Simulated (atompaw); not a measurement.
**Logarithmic derivatives: sulfur, PAW (atompaw)**

```json
{
 "Element": "S (Z = 16)",
 "Generator": "atompaw 4.2.0.5",
 "Type": "PAW",
 "Functional": "PBE",
 "Relativity": "scalar-relativistic",
 "Frozen core": "[Ne]",
 "Valence charge": "6",
 "Reference configuration": "3s1 3p5",
 "Partial waves": "3s (bound): rc 0.65 bohr; 3s channel at -0.95 Ry: rc 0.65 bohr; 3p (bound): rc 1.55 bohr; 3p channel at -0.15 Ry: rc 1.55 bohr; 3d channel at -0.2 Ry: rc 1.55 bohr",
 "Local potential": "troulliermartins scheme with l = 3 at 0 Ry, radius 1.55 bohr",
 "Core correction": "smooth core density matched at 1.40 bohr",
 "Augmentation charge": "besselshape compensation charge, radius 1.25 bohr; PAW radius 1.55 bohr; waves and projectors: custom rrkj gramschmidtortho"
}
```

The phase is arctan(r·u′/u) with u = r·R(r), unwrapped; energies in Ry, scanned from -3 to 5 Ry. A pole is an energy at which the radial function vanishes at the test radius. The pseudo phase is shifted by a multiple of π to meet the all-electron one at the reference energy, and phase errors are pseudo minus all-electron; the curves can meet again beyond the range given. Levels narrower than the energy grid can be missing from the lists of poles.

```tsv
channel	radius (bohr)	reference energy (Ry)	poles, all-electron	poles, pseudo	unbroken range about the reference energy with phases within 0.05 rad	phase error 1 Ry above the reference energy (rad)
s	1.55	-1.32	3.65	3.65	the whole range	+0.000
p	1.55	-0.56	4.76	4.71	the whole range	-0.000
d	1.55	-0.20	none	none	the whole range	+0.004
```

Note: ghost state, extra bound levels that the all-electron valence spectrum of the same l lacks: s at -215.4 eV. A true bound ghost makes a file unfit for plane-wave use.

Phases in the p channel:

```csv
E (Ry),all-electron,pseudo
-3.00,1.060,1.060
-2.76,1.026,1.026
-2.52,0.986,0.986
-2.28,0.938,0.938
-2.04,0.881,0.881
-1.80,0.811,0.811
-1.56,0.724,0.724
-1.32,0.616,0.616
-1.08,0.480,0.480
-0.84,0.312,0.312
-0.60,0.110,0.110
-0.36,-0.114,-0.115
-0.12,-0.343,-0.343
0.12,-0.554,-0.554
0.36,-0.735,-0.735
0.60,-0.881,-0.881
0.84,-0.999,-0.999
1.08,-1.093,-1.093
1.32,-1.169,-1.169
1.56,-1.231,-1.231
1.80,-1.282,-1.282
2.04,-1.325,-1.326
2.28,-1.362,-1.363
2.52,-1.394,-1.395
2.76,-1.422,-1.423
3.00,-1.447,-1.448
3.24,-1.469,-1.470
3.48,-1.489,-1.490
3.72,-1.507,-1.508
3.96,-1.523,-1.525
4.20,-1.538,-1.540
4.44,-1.553,-1.555
4.68,-1.566,-1.569
4.92,-1.579,-1.582
```

The atompaw run behind this took 0.99 s (wall time) on one thread (processor not recorded). The command was `atompaw < S.input > S.log`.
